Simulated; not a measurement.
Reactions of C$_{2}$H$_{8}$BGa (`C[B](C)[GaH2]`).

Computed with an electronic-structure code on PBE0-D4/def2-TZVP structures; ΔE is electronic, products minus reactants. CBS: MP2 limit from def2 TZ/QZ plus the TZ coupled-cluster correction, frozen cores. This one scheme is used for every species. DFT in def2-TZVPP. Elements past krypton have def2 core potentials. For Br, Ga, Li, Mg, Te outer-core shells are correlated without core-valence functions, which leaves a few kJ/mol of doubt a bond. Scalar relativity is left out up to krypton. Each species was taken in one conformer, which may not be the lowest. Close contacts that the SMILES don't draw, and that count in the energies: O···Ga 2.33 Å in `C[B]([GaH2])CO`; Ga···O 2.39 Å in `C=C(O)[CH2][GaH2]`.

```json
{"reaction": "`C[B](C)[GaH2]` + CH₃OH → `C[B]([GaH2])CO` + CH₄", "B2PLYP (kcal/mol)": "-5.9", "PBE-D4 (kcal/mol)": "-6.4"}
{"reaction": "`C[B](C)[GaH2]` + acetylene → `C#[C][GaH2]` + `CBC`", "B2PLYP (kcal/mol)": "-16.0", "PBE-D4 (kcal/mol)": "-11.9"}
{"reaction": "`C[B](C)[GaH2]` + `[SiH3]C([SiH3])[TeH]` → `C[B]([GaH2])[TeH]` + `CC([SiH3])[SiH3]`", "B2PLYP (kcal/mol)": "-12.4", "PBE-D4 (kcal/mol)": "-13.1"}
{"reaction": "`C[B](C)[GaH2]` + `C=C(C)O` → `C=C(O)[CH2][GaH2]` + `CBC`", "B2PLYP (kcal/mol)": "-4.2", "PBE-D4 (kcal/mol)": "-1.9"}
{"reaction": "`C[B](C)[GaH2]` + `[OH][Mg][F]` → `C[O][Mg][F]` + `C[BH][GaH2]`", "B2PLYP (kcal/mol)": "24.2", "PBE-D4 (kcal/mol)": "25.4"}
{"reaction": "`C[B](C)[GaH2]` + HBr → `[GaH2][Br]` + `CBC`", "B2PLYP (kcal/mol)": "-39.8", "PBE-D4 (kcal/mol)": "-35.2"}
{"reaction": "`C[B](C)[GaH2]` + H₂ → `C[BH][GaH2]` + CH₄", "B2PLYP (kcal/mol)": "-6.3", "PBE-D4 (kcal/mol)": "-3.5"}
{"reaction": "`C[B](C)[GaH2]` + `[Li][SH]` → `[Li][S]C` + `C[BH][GaH2]`", "B2PLYP (kcal/mol)": "20.4", "PBE-D4 (kcal/mol)": "20.9"}
{"reaction": "`C[B](C)[GaH2]` + H₂ → `CBC` + `[GaH3]`", "B2PLYP (kcal/mol)": "-10.2", "PBE-D4 (kcal/mol)": "-5.7"}
{"reaction": "`C[B](C)[GaH2]` + H₂Te → `C[B]([GaH2])[TeH]` + CH₄", "B2PLYP (kcal/mol)": "-20.1", "PBE-D4 (kcal/mol)": "-21.1"}
```

(1) Give the CCSD(T)/CBS values in the same order. (An estimate is asked.)

Largest T1 diagnostic: 0.014, for `C[B]([GaH2])[TeH]`.

Results:

(1) The program gave: -6.4, -14.4, -11.9, -4.6, 25.8, -37.6, -4.6, 21.1, -7.4, -21.9 kcal/mol.

Wall-clock times of runs on species here (2 to 14 atoms): PBE0-D4/def2-TZVPP single point (22 runs), 0.05 to 6 s each on 2 to 4 threads, plus one NVIDIA H100 GPU for one of the runs; PBE-D4/def2-TZVPP single point (22 runs), 0.1 to 3.7 s each on 2 to 4 threads, plus one NVIDIA H100 GPU for one of the runs; PBE0-D4/def2-TZVP relaxation (22 runs), 0.15 s to 2.7 min each on 2 to 4 threads, plus one NVIDIA H100 GPU for one of the runs; PBE0-D4/def2-TZVP vibrational analysis (21 runs), 0.15 s to 3.6 min each on 2 to 4 threads, plus one NVIDIA H100 GPU for one of the runs. They ran on various AMD EPYC, Arm Neoverse and Intel Xeon processors (where recorded). Some hosts and some GPUs were shared, and the program was a development build.
